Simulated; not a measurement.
Sg I, configuration [Rn] 5f14 6d4 7s2 (the NIST ground configuration).

Method: Dirac Kohn-Sham, Slater X-alpha with alpha = 0.623, spin-unpolarised, spherical densities, point nucleus; open shells fill j = l - 1/2 first; computed with a radial shooting solver on a logarithmic mesh with Libxc functionals.

Energy parts (eV):
part                   energy
total             -1109072.22
kinetic            1516713.32
electron-nucleus  -3013011.00
Hartree             402432.11
exchange            -15206.64

Orbitals (lengths in bohr, moments of r in powers of bohr; r(90%) holds 90 % of the orbital's charge):
| orbital | occ. | eigenvalue (eV) | r(90%) | small-component weight |
|---|---|---|---|---|
| 1s1/2 | 2 | -165722.6 | 0.0205 | 1.81e-01 |
| 2s1/2 | 2 | -32777.91 | 0.0716 | 4.39e-02 |
| 2p1/2 | 2 | -31709.82 | 0.0611 | 4.40e-02 |
| 2p3/2 | 4 | -23732.60 | 0.0776 | 3.45e-02 |
| 3s1/2 | 2 | -8626.044 | 0.174 | 1.53e-02 |
| 3p1/2 | 2 | -8148.546 | 0.167 | 1.53e-02 |
| 3p3/2 | 4 | -6244.132 | 0.197 | 1.24e-02 |
| 3d3/2 | 4 | -5546.352 | 0.175 | 1.23e-02 |
| 3d5/2 | 6 | -5200.462 | 0.183 | 1.17e-02 |
| 4s1/2 | 2 | -2373.798 | 0.362 | 5.85e-03 |
| 4p1/2 | 2 | -2152.028 | 0.362 | 5.74e-03 |
| 4p3/2 | 4 | -1621.815 | 0.419 | 4.64e-03 |
| 4d3/2 | 4 | -1288.934 | 0.417 | 4.42e-03 |
| 4d5/2 | 6 | -1199.001 | 0.433 | 4.19e-03 |
| 4f5/2 | 6 | -760.4354 | 0.419 | 3.84e-03 |
| 4f7/2 | 8 | -734.6530 | 0.427 | 3.74e-03 |
| 5s1/2 | 2 | -573.4223 | 0.712 | 2.14e-03 |
| 5p1/2 | 2 | -479.1142 | 0.736 | 2.02e-03 |
| 5p3/2 | 4 | -333.7155 | 0.855 | 1.58e-03 |
| 5d3/2 | 4 | -200.2208 | 0.938 | 1.35e-03 |
| 5d5/2 | 6 | -179.2313 | 0.978 | 1.26e-03 |
| 5f5/2 | 6 | -27.6617 | 1.33 | 7.93e-04 |
| 5f7/2 | 8 | -24.0026 | 1.38 | 7.55e-04 |
| 6s1/2 | 2 | -87.4927 | 1.54 | 5.55e-04 |
| 6p1/2 | 2 | -57.3396 | 1.70 | 4.60e-04 |
| 6p3/2 | 4 | -32.4472 | 2.11 | 3.04e-04 |
| 6d3/2 | 4 | -2.7284 | 3.79 | 1.18e-04 |
| 6d5/2 | 0 | -1.4919 | 4.42 | 9.31e-05 |
| 7s1/2 | 2 | -5.5204 | 4.59 | 6.26e-05 |

The highest occupied level is 6d3/2 at -2.728 eV. For comparison, the ionisation energy in NIST's Atomic Spectra Database is 7.8 eV (semi-empirical). In exact Kohn-Sham theory the highest level is minus the ionisation energy, but local and semilocal functionals leave it too shallow, through self-interaction and a potential that decays too fast; potentials with the right tail come closer. The density falls to 0.001 e/bohr^3 at r = 4.87 bohr.

Beside tabulated values, note that spin-unpolarised runs miss the spin-polarisation part of the exchange energy of open shells.

The calculation behind this took 0.32 s of wall time on one thread (processor not recorded).
